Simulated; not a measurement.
Neutral rhenium, 75 electrons, occupied as [Xe] 4f14 5d5 6s2.

Method: scalar-relativistic Kohn-Sham, BLYP, spin-polarised, spherical densities, point nucleus; open shells are filled with parallel spins first (spin-orbit coupling, left out, can overturn this in heavy ions); computed with a radial shooting solver on a logarithmic mesh with Libxc functionals.

Energy parts (hartree):
part                       energy
total                 -16693.3102
kinetic                18452.1501
electron-nucleus      -41327.1368
Hartree                 6513.1413
exchange-correlation    -331.4648

Orbitals (lengths in bohr, moments of r in powers of bohr; r(90%) holds 90 % of the orbital's charge):
| orbital | occ. | eigenvalue (hartree) | r(90%) | <r^4> | <r^2> |
|---|---|---|---|---|---|
| 1s down | 1 | -2633.981 | 0.0329 | 5.451e-07 | 0.0004477 |
| 1s up | 1 | -2633.981 | 0.0329 | 5.451e-07 | 0.0004477 |
| 2s up | 1 | -456.6640 | 0.118 | 0.00008160 | 0.006873 |
| 2s down | 1 | -456.6554 | 0.118 | 0.00008159 | 0.006873 |
| 2p up | 3 | -398.4907 | 0.111 | 0.00006451 | 0.005707 |
| 2p down | 3 | -398.4838 | 0.111 | 0.00006451 | 0.005707 |
| 3s up | 1 | -105.6980 | 0.289 | 0.002990 | 0.04456 |
| 3s down | 1 | -105.6953 | 0.289 | 0.002990 | 0.04456 |
| 3p up | 3 | -88.54956 | 0.296 | 0.003231 | 0.04540 |
| 3p down | 3 | -88.54649 | 0.296 | 0.003231 | 0.04540 |
| 3d up | 5 | -69.12095 | 0.278 | 0.002493 | 0.03764 |
| 3d down | 5 | -69.11515 | 0.278 | 0.002493 | 0.03764 |
| 4s up | 1 | -22.03209 | 0.632 | 0.06957 | 0.2191 |
| 4s down | 1 | -22.02390 | 0.632 | 0.06956 | 0.2191 |
| 4p up | 3 | -16.40802 | 0.681 | 0.09290 | 0.2498 |
| 4p down | 3 | -16.40036 | 0.681 | 0.09281 | 0.2497 |
| 4d up | 5 | -9.35734 | 0.749 | 0.1352 | 0.2897 |
| 4d down | 5 | -9.34835 | 0.749 | 0.1346 | 0.2894 |
| 5s up | 1 | -3.14237 | 1.49 | 2.160 | 1.212 |
| 5s down | 1 | -3.07258 | 1.48 | 2.108 | 1.197 |
| 5p up | 3 | -1.74555 | 1.77 | 4.279 | 1.667 |
| 5p down | 3 | -1.65694 | 1.76 | 4.210 | 1.648 |
| 4f up | 7 | -1.53508 | 0.960 | 0.4141 | 0.4232 |
| 4f down | 7 | -1.51841 | 0.950 | 0.3942 | 0.4161 |
| 6s up | 1 | -0.23096 | 4.49 | 175.9 | 10.38 |
| 5d up | 5 | -0.22248 | 3.02 | 39.31 | 4.372 |
| 6s down | 1 | -0.18318 | 4.88 | 244.3 | 12.04 |
| 5d down | 0 | -0.13095 | 3.37 | 65.70 | 5.243 |
| 6p up | 0 | -0.05211 | 7.36 | 1309 | 26.19 |

The highest occupied level is 6s down at -4.985 eV. Spin moment in Bohr magnetons: 5. Summed over all electrons, <r^2> = 68.13 bohr^2, which gives a Langevin (diamagnetic) susceptibility term of -54 x 10^-6 cm^3/mol. For comparison, the ionisation energy in NIST's Atomic Spectra Database is 7.834 eV (measured). In exact Kohn-Sham theory the highest level is minus the ionisation energy, but local and semilocal functionals leave it too shallow, through self-interaction and a potential that decays too fast; potentials with the right tail come closer. The density falls to 0.001 e/bohr^3 at r = 4.70 bohr.

Time and hardware: the run behind this took 0.38 s of wall time on one thread (processor not recorded).
